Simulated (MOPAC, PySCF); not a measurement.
[Zr(Cl)2(CH3)2], neutral singlet in the gas phase. 

Z-matrix (Å, degrees):
```
Zr
C 1 2.1977
H 2 1.1135 1 112.34
H 2 1.1148 3 108.04 1 -121.80
H 2 1.1151 3 107.99 4 -116.79
C 1 2.1986 2 103.40 3 177.47
H 6 1.1135 1 112.60 2 179.45
H 6 1.1149 7 108.00 1 -122.04
H 6 1.1152 7 107.95 8 -116.67
Cl 1 2.3573 2 108.19 3 62.26
Cl 1 2.3577 2 108.34 3 -67.59
```
Charge 0, multiplicity 1.

All levels are single points at this geometry (BP86-D3(BJ)/def2-SVP); Pople sets use spherical d functions. Orbital energies aren't observables, and empty levels follow the basis.

PM6 in MOPAC gives HOMO (eV) = -9.21.

### Question
Estimate the HOMO (eV) from each of these levels: B3LYP-D3(BJ)/def2-TZVP in PySCF; TPSSh-D3(BJ)/def2-TZVP in PySCF; B3LYP/6-311+G** (LANL2DZ on Zr) in PySCF; B3LYP/6-31G* (LANL2DZ on Zr) in PySCF; B3LYP/LANL2DZ in PySCF; BP86/6-31G* (LANL2DZ on Zr) in PySCF; M06-2X/6-31G* (LANL2DZ on Zr) in PySCF; PM7 in MOPAC.

### Answer

| level | HOMO (eV) |
|---|---|
| B3LYP-D3(BJ)/def2-TZVP in PySCF | -7.97 |
| TPSSh-D3(BJ)/def2-TZVP in PySCF | -7.49 |
| B3LYP/6-311+G** (LANL2DZ on Zr) in PySCF | -8.19 |
| B3LYP/6-31G* (LANL2DZ on Zr) in PySCF | -8.03 |
| B3LYP/LANL2DZ in PySCF | -8.20 |
| BP86/6-31G* (LANL2DZ on Zr) in PySCF | -6.98 |
| M06-2X/6-31G* (LANL2DZ on Zr) in PySCF | -9.57 |
| PM7 in MOPAC | -9.08 |
